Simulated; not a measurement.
Species: sulfur dioxide, SO2 (charge 0, singlet). 
Structure (B3LYP-D3(BJ)/def2-TZVP minimum search):
```xyz
3

S      0.0030    -0.0061     0.3657
O      0.0167     1.2445    -0.3451
O     -0.0228    -1.2322    -0.3863
```
Charge 0, spin multiplicity 1.

Basis-set convergence of Hartree-Fock and MP2 correlation energies (hartree) with the program. Valence correlation only, unless marked. No spin-orbit coupling. Non-relativistic.

The Hartree-Fock reference is unstable (checked in the largest basis), which strains HF and MP2.  The program attaches cautions to coupled-cluster runs of this state: large difference.

| basis | functions | E(HF) | E(corr, MP2) |
|---|---|---|---|
| aug-cc-pV(D+d)Z | 78 | -547.23600 | -0.55572 |
| aug-cc-pV(T+d)Z | 147 | -547.30587 | -0.67355 |
| aug-cc-pV(Q+d)Z | 249 | -547.32070 | -0.71887 |

Extrapolating the two largest sets (X = 3 and 4) as X^-3: E(corr) = (64·(-0.71887) - 27·(-0.67355))/37 = -0.7519 Eh, an estimate of the basis-set limit. The largest set recovers 95.6 % of it, the smallest 73.9 %.
